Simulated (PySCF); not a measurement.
Geometry:
```tsv
atom	x (Å)	y (Å)	z (Å)
Pd1	-0.407	-0.587	-0.220
As2	-0.212	-0.303	2.247
H3	0.578	-1.276	3.108
H4	-1.444	-0.341	3.137
H5	0.369	0.931	2.927
As6	1.963	-0.568	-0.978
H7	2.916	-1.708	-0.653
H8	2.970	0.514	-0.609
H9	2.320	-0.540	-2.456
As10	-1.185	1.667	-0.928
H11	-2.596	2.144	-0.622
H12	-1.248	2.069	-2.394
H13	-0.538	2.975	-0.491
C14	-1.452	-2.081	-0.826
O15	-2.067	-2.971	-1.199
```

Geometry: PBE0-D3(BJ)/def2-SVP; GIAO shifts from PySCF, gas phase, scalar relativity only through the core potential, averaged over equivalent atoms.

At PBE0/pcSseg-1 (def2-TZVP on Pd) (242 basis functions, 110 s wall time on 1 thread of an Arm Neoverse V1, shared host):
```
                        atoms  δ (ppm)
                 As2/As6/As10    127.1
H3/H4/H5/H7/H8/H9/H11/H12/H13     3.34
                          C14    204.4
                          O15    413.4
```

Chemical shifts δ = σref − σ; 75As (σ = 1910.42 ppm) vs AsH3; 1H (σ = 31.27 ppm), 13C (σ = 184.41 ppm) vs TMS; 17O (σ = 334.56 ppm) vs H2O, all at this level.

Problem. What do these become at B3LYP/pcSseg-1 (def2-TZVP on Pd)?

Solution. 
```csv
atoms,δ at B3LYP/pcSseg-1 (def2-TZVP on Pd),change
As2/As6/As10,128.0,+0.9
H3/H4/H5/H7/H8/H9/H11/H12/H13,3.30,-0.04
C14,202.9,-1.5
O15,413.0,-0.4
```

Referencing at the same level of theory: 75As (σref 1863.78) vs AsH3; 1H (σref 31.38) and 13C (σref 179.24) against TMS; 17O (σref 334.04) vs H2O.

The largest change is at C14 (carbon bonded to O, Pd). Cost: 242 basis functions, 63 s wall time on 1 thread of an Arm Neoverse V1, shared host.

Pd is described by an effective core potential, so it has no shielding of its own here; spin–orbit effects on the atoms bonded to it, which can be large, are absent, and the values of these neighbours are rough. Relativistic effects, spin–orbit coupling among them, are left out; they matter for As and for the light atoms bonded to it. Unscaled 17O shifts of doubly bonded oxygen tend to come out too high, by tens of ppm or more. Experimental scales use liquid or dissolved standards, which lie at an offset from isolated H2O (liquid H2O: subtract about 36 ppm).
